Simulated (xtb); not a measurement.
xtb input (GFN1-xTB):

```bash
xtb mol.xyz --gfn 1 --sp --chrg 0 --uhf 0
```
mol.xyz:
```
1

Mg     0.00000000     0.00000000     0.00000000
```

End of the output:

```
         :::::::::::::::::::::::::::::::::::::::::::::::::::::
         ::                     SUMMARY                     ::
         :::::::::::::::::::::::::::::::::::::::::::::::::::::
         :: total energy              -0.732849208644 Eh    ::
         :: gradient norm              0.000000000000 Eh/a0 ::
         :: HOMO-LUMO gap              7.069908000000 eV    ::
         ::.................................................::
         :: SCC energy                -0.732849208644 Eh    ::
         :: -> electrostatic           0.000000000000 Eh    ::
         :: repulsion energy           0.000000000000 Eh    ::
         :: dispersion energy          0.000000000000 Eh    ::
         :: halogen bond corr.         0.000000000000 Eh    ::
         :: add. restraining           0.000000000000 Eh    ::
         :: total charge              -0.000000000000 e     ::
         :::::::::::::::::::::::::::::::::::::::::::::::::::::

           -------------------------------------------------
          |                Property Printout                |
           -------------------------------------------------

    * Orbital Energies and Occupations

         #    Occupation            Energy/Eh            Energy/eV
      -------------------------------------------------------------
         1        2.0000           -0.3664246              -9.9709 (HOMO)
         2                         -0.1066103              -2.9010 (LUMO)
         3                         -0.1066103              -2.9010
         4                         -0.1066103              -2.9010
      -------------------------------------------------------------
                  HL-Gap            0.2598143 Eh            7.0699 eV
             Fermi-level           -0.2365174 Eh           -6.4360 eV

  Mulliken/CM5 charges         n(s)   n(p)   n(d)
     1Mg    0.00000  0.00000   2.000  0.000  0.000

Wiberg/Mayer (AO) data.
largest (>0.10) Wiberg bond orders for each atom

 ---------------------------------------------------------------------------
     #   Z sym  total        # sym  WBO       # sym  WBO       # sym  WBO
 ---------------------------------------------------------------------------
     1  12 Mg   0.000
 ---------------------------------------------------------------------------

 dipole moment from electron density (au)
     X       Y       Z
   0.0000   0.0000   0.0000  total (Debye):    0.000

           -------------------------------------------------
          | TOTAL ENERGY               -0.732849208644 Eh   |
          | GRADIENT NORM               0.000000000000 Eh/α |
          | HOMO-LUMO GAP               7.069908000000 eV   |
           -------------------------------------------------

------------------------------------------------------------------------
------------------------------------------------------------------------
 total:
 SCF:
```
